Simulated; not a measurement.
Reaction (atomization): `C/C=C/C(=O)OC` → 5 C• + 8 H• + 2 O•

Program: an electronic-structure code. Geometries: PBE0-D4/def2-TZVP. ΔE: electronic, gas phase. CCSD(T)/CBS adds triple-zeta CCSD(T) − MP2 to the extrapolated MP2 energy (def2 sets, frozen cores). This one scheme is used for every species, atoms too. Functionals use def2-TZVPP. B3LYP here is the variant with VWN-RPA as its local correlation; programs differ in this. HSE06 is defined as in plane-wave codes. No spin–orbit coupling; open shells (•) take unrestricted orbitals. Spin–orbit coupling would lower the free atoms: a little for C, O. Each species was taken in one conformer, which may not be the lowest.

(1) What is ΔE at CCSD(T)/CBS? (Best estimate.)

(2) What do these levels give: BLYP-D4, r2SCAN-D4, PBE0-D4, B3LYP-D4, r2SCANh-D4, CAM-B3LYP-D4, B2PLYP, PBE0, HSE06, CAM-B3LYP, CCSD(T)/def2-SVP, MP2/def2-QZVPP? (Estimate.)

(3) What do rigid-rotor, harmonic-oscillator terms from PBE0-D4/def2-TZVP frequencies (298.15 K, 1 bar) make of the CCSD(T)/CBS value? (Estimate.)

Largest T1 diagnostic among the species: 0.014.

## Answers

(1) The calculation gave: +6406.4 kJ/mol.

(2) Computed: BLYP-D4 6441.9, r2SCAN-D4 6452.9, PBE0-D4 6470.6, B3LYP-D4 6422.9, r2SCANh-D4 6403.0, CAM-B3LYP-D4 6451.2, B2PLYP 6364.8, PBE0 6447.5, HSE06 6455.0, CAM-B3LYP 6428.2, CCSD(T)/def2-SVP 6153.6, MP2/def2-QZVPP 6483.9 kJ/mol.

(3) The calculation gave: ΔZPE = -324.7 kJ/mol, ΔH = +6150.7 kJ/mol, ΔS = 1665 J/(mol·K), ΔG = +5654.4 kJ/mol. Open shells count their whole term as degenerate.

From BLYP to BHLYP (50 % exact exchange), in def2-TZVPP and without D4, ΔE moves by −216.2 kJ/mol: exact exchange takes away binding that semilocal exchange gives to molecules. In def2-TZVPP, CCSD(T) changes the Hartree–Fock value by +1609.9 kJ/mol (the triples alone add +110.0 kJ/mol) and MP2 changes it by +1750.8 kJ/mol; breaking electron pairs costs correlation energy, which Hartree–Fock lacks.

For atomizations the MP2-based limit and the directly extrapolated one differ by several kJ/mol either way, and by 10 to 25 for some Ge, Se and Sn compounds, so smaller differences from it don't rank the levels.

Wall-clock times of runs on species here (15 atoms): BLYP-D4/def2-TZVPP single point, 3.4 s; r2SCANh-D4/def2-TZVPP single point, 4.5 s; CCSD(T)/def2-SVP single point, 4.8 s; CAM-B3LYP-D4/def2-TZVPP single point, 6 s; CCSD(T)/def2-TZVPP single point, 18 s; PBE0-D4/def2-TZVP vibrational analysis, 4.3 min. They ran on one NVIDIA H100 GPU, with 2 threads of AMD EPYC 7R13. The hosts and some GPUs were shared, and the program was a development build.
